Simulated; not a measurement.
All-electron atom: No68+ in [Ar] 3d10 4s2 4p4. Calculated with a radial shooting solver on a logarithmic mesh with Libxc functionals: scalar-relativistic Kohn-Sham, PBE, spin-polarised, spherical densities, point nucleus; open shells are filled with parallel spins first (spin-orbit coupling, left out, can overturn this in heavy ions).

Unscreened Slater integrals over Kohn-Sham orbitals (hartree). They are taken over the spin-up orbitals.

integral     value
F0(4p,4p)   3.4242
F2(4p,4p)   1.7646
F0(4p,4s)   3.5216
G1(4p,4s)   2.3222
F0(4p,3d)   4.3168
F2(4p,3d)   1.2897
G1(4p,3d)  0.41583
G3(4p,3d)  0.42582
F0(4s,4s)   3.6342
F0(4s,3d)   4.5091
G2(4s,3d)  0.46617
F0(3d,3d)   7.6392
F2(3d,3d)   3.9232
F4(3d,3d)   2.5317

Derived for the open shells (J is the average intra-shell exchange parameter used in DFT+U). 4p: J = F2/5 = 0.3529 hartree.

The calculation behind this took 0.15 s of wall time on one thread (processor not recorded).
